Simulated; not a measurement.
Relaxation of Pt(allyl)Cl(PH3) (C3H8ClPPt) with RKS B3LYP-D4/def2-SVP.

```sh
$ dft run in.yaml --threads 4 --pin off --events-out ev --progress --plain --max-ram 8704MiB
```

```yaml
crystal:
  periodic: [false, false, false]
  atoms:
    - {symbol: Pt, position_ang: [0.257170, 0.034140, -0.352030]}
    - {symbol: C, position_ang: [1.681110, 0.351310, 1.189570]}
    - {symbol: C, position_ang: [0.681170, -0.536330, 1.637850]}
    - {symbol: C, position_ang: [-0.668420, -0.122300, 1.562080]}
    - {symbol: H, position_ang: [1.571220, 1.418470, 1.385170]}
    - {symbol: H, position_ang: [2.707540, 0.006870, 1.166600]}
    - {symbol: H, position_ang: [0.920920, -1.581130, 1.828210]}
    - {symbol: H, position_ang: [-0.915130, 0.912700, 1.795650]}
    - {symbol: H, position_ang: [-1.441000, -0.832730, 1.826310]}
    - {symbol: Cl, position_ang: [1.482830, 0.534110, -2.248400]}
    - {symbol: P, position_ang: [-1.265760, -0.051640, -2.019600]}
    - {symbol: H, position_ang: [-0.962480, -0.871210, -3.085810]}
    - {symbol: H, position_ang: [-1.429560, 1.113180, -2.739750]}
    - {symbol: H, position_ang: [-2.619620, -0.375450, -1.945840]}
basis:
  gaussian: {orbitals: def2-SVP}
hamiltonian: {xc: {name: B3LYP}, dispersion: d4}
scf: {lower_state_search: "off"}
output: {orbitals: {seedname: orbitals}}
relax: {f_tol: 0.02, max_steps: 100}
```

Hardware: 4 threads of Arm Neoverse N1 on a shared host. Wall time 38 s.

Positions (Å) and forces (eV/Å) at steps 1, 2, 3, 4, 5, 7 of 7:

```xyz
14
step=1 energy=-28295.3525 eV
Pt    0.257    0.034   -0.352   -0.218   -0.230    0.063
C     1.681    0.351    1.190    0.312    0.227    0.676
C     0.681   -0.536    1.638    0.111   -0.099    0.628
C    -0.668   -0.122    1.562   -0.166    0.256    0.301
H     1.571    1.418    1.385   -0.004    0.231    0.019
H     2.708    0.007    1.167    0.337   -0.168   -0.298
H     0.921   -1.581    1.828    0.056   -0.262   -0.062
H    -0.915    0.913    1.796   -0.105    0.235    0.111
H    -1.441   -0.833    1.826   -0.331   -0.323   -0.116
Cl    1.483    0.534   -2.248    1.128    0.355   -0.841
P    -1.266   -0.052   -2.020   -0.675   -0.226    0.028
H    -0.962   -0.871   -3.086    0.308   -0.615   -0.537
H    -1.430    1.113   -2.740   -0.021    0.832   -0.296
H    -2.620   -0.375   -1.946   -0.730   -0.213    0.325
14
step=2 energy=-28295.6222 eV
Pt    0.284    0.047   -0.373    0.008    0.129   -0.096
C     1.696    0.361    1.239    0.231    0.001    0.115
C     0.677   -0.528    1.661    0.083   -0.128   -0.023
C    -0.675   -0.103    1.562   -0.229   -0.016   -0.005
H     1.603    1.434    1.434    0.000    0.029   -0.015
H     2.720   -0.007    1.118   -0.081    0.002    0.007
H     0.904   -1.591    1.800    0.015   -0.009   -0.025
H    -0.935    0.927    1.832   -0.033    0.044   -0.032
H    -1.473   -0.835    1.730    0.071    0.029   -0.011
Cl    1.671    0.581   -2.261   -0.007   -0.041    0.114
P    -1.325   -0.076   -2.038    0.128   -0.026    0.291
H    -0.989   -0.935   -3.093    0.001   -0.170   -0.233
H    -1.467    1.133   -2.735   -0.085    0.200   -0.173
H    -2.692   -0.409   -1.876   -0.101   -0.044    0.085
14
step=3 energy=-28295.6425 eV
Pt    0.298    0.073   -0.377    0.076    0.028   -0.202
C     1.705    0.361    1.258    0.034   -0.030    0.059
C     0.675   -0.530    1.653    0.027    0.001   -0.041
C    -0.678   -0.098    1.546   -0.114    0.008   -0.040
H     1.615    1.435    1.457    0.002   -0.012    0.005
H     2.726   -0.014    1.138   -0.054    0.002    0.002
H     0.897   -1.597    1.772    0.001    0.022   -0.004
H    -0.944    0.933    1.808   -0.001   -0.017    0.027
H    -1.477   -0.832    1.696    0.051    0.025   -0.002
Cl    1.724    0.588   -2.236   -0.032   -0.017    0.074
P    -1.318   -0.073   -2.041    0.004    0.007    0.173
H    -1.030   -0.951   -3.109   -0.003   -0.034   -0.019
H    -1.515    1.127   -2.763   -0.035    0.011   -0.029
H    -2.678   -0.422   -1.803    0.045    0.007   -0.002
14
step=4 energy=-28295.6507 eV
Pt    0.335    0.099   -0.398   -0.110    0.004   -0.036
C     1.713    0.360    1.277   -0.035   -0.028   -0.009
C     0.666   -0.530    1.630   -0.006    0.045   -0.035
C    -0.685   -0.089    1.502    0.075    0.034    0.019
H     1.628    1.432    1.490   -0.003   -0.020    0.002
H     2.730   -0.024    1.168    0.012   -0.010    0.021
H     0.878   -1.600    1.736   -0.002    0.014   -0.001
H    -0.952    0.937    1.787    0.008   -0.020   -0.008
H    -1.485   -0.823    1.631   -0.006   -0.011   -0.023
Cl    1.778    0.604   -2.232   -0.012    0.005    0.030
P    -1.317   -0.069   -2.015   -0.030    0.002   -0.103
H    -1.056   -0.972   -3.078   -0.024    0.050    0.067
H    -1.566    1.109   -2.771    0.016   -0.093    0.066
H    -2.666   -0.435   -1.728    0.117    0.030    0.010
14
step=5 energy=-28295.6531 eV
Pt    0.338    0.111   -0.403   -0.013   -0.003   -0.026
C     1.714    0.355    1.278   -0.037   -0.010    0.031
C     0.661   -0.530    1.621   -0.006    0.023   -0.009
C    -0.686   -0.081    1.492    0.033    0.003    0.000
H     1.634    1.425    1.499   -0.004   -0.006   -0.005
H     2.730   -0.034    1.179    0.013   -0.008   -0.010
H     0.868   -1.601    1.721   -0.001    0.000   -0.004
H    -0.950    0.942    1.786    0.002   -0.005   -0.017
H    -1.490   -0.813    1.605   -0.007   -0.006    0.008
Cl    1.788    0.626   -2.223    0.012    0.009   -0.013
P    -1.310   -0.072   -2.016   -0.050    0.014   -0.002
H    -1.069   -0.984   -3.075    0.004    0.023    0.038
H    -1.582    1.097   -2.773    0.014   -0.047    0.027
H    -2.645   -0.441   -1.691    0.043    0.011   -0.019
14
step=7 energy=-28295.6538 eV
Pt    0.339    0.115   -0.406   -0.006    0.009   -0.005
C     1.715    0.351    1.279    0.005   -0.003    0.006
C     0.659   -0.531    1.617    0.004    0.005    0.000
C    -0.687   -0.078    1.487    0.001   -0.009    0.000
H     1.636    1.421    1.502   -0.001   -0.001   -0.002
H     2.729   -0.041    1.179   -0.001    0.000    0.000
H     0.862   -1.604    1.715   -0.002   -0.001    0.000
H    -0.947    0.946    1.777    0.000    0.001    0.000
H    -1.493   -0.809    1.600   -0.001    0.002    0.001
Cl    1.789    0.646   -2.224   -0.001    0.000    0.000
P    -1.311   -0.072   -2.010    0.006   -0.002    0.004
H    -1.065   -0.989   -3.059   -0.001   -0.004   -0.003
H    -1.585    1.088   -2.774    0.001    0.004   -0.003
H    -2.642   -0.443   -1.684   -0.004    0.000    0.000
```

In the def2 sets Pt takes a core potential; there is no spin–orbit coupling.
